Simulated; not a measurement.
The astatine anion At-, [Rn], held by a Watson sphere: a shell of charge +1 at radius R that stands for the Madelung well of a crystal (potential energy -1/R inside, -1/r outside, in hartree with lengths in bohr). All-electron calculation, scalar-relativistic Kohn-Sham, PBEsol, spin-polarised, spherical densities, point nucleus. Program: a radial shooting solver on a logarithmic mesh with Libxc functionals. Response by self-consistent Sternheimer equations with the Hartree and adiabatic LDA kernel, the relativistic mass of each level held fixed and spin-orbit coupling left out. The sphere does not respond.

| R (bohr) | e(5d) (eV) | e(6s) (eV) | e(6p) (eV) | <r> 6p (bohr) | sum of <r^2> (bohr^2) | X-ray form factor at sin(theta)/lambda = 0.2 1/angstrom | alpha (bohr^3) |
|---|---|---|---|---|---|---|---|
| 2.82 | -38.950 | -19.423 | -7.087 | 2.653 | 85.26 | 71.518 | 45.32 |
| 3.25 | -38.563 | -18.912 | -6.702 | 2.703 | 87.31 | 71.488 | 50.47 |
| 3.29 | -38.530 | -18.867 | -6.665 | 2.707 | 87.49 | 71.486 | 50.97 |
| 3.83 | -38.091 | -18.309 | -6.157 | 2.756 | 89.62 | 71.474 | 57.83 |
| 4.09 | -37.884 | -18.064 | -5.917 | 2.775 | 90.47 | 71.473 | 61.10 |

Time and hardware: 5 timed runs behind this took 0.54 to 0.62 s of wall time each (median 0.57 s), on one thread (processor not recorded).
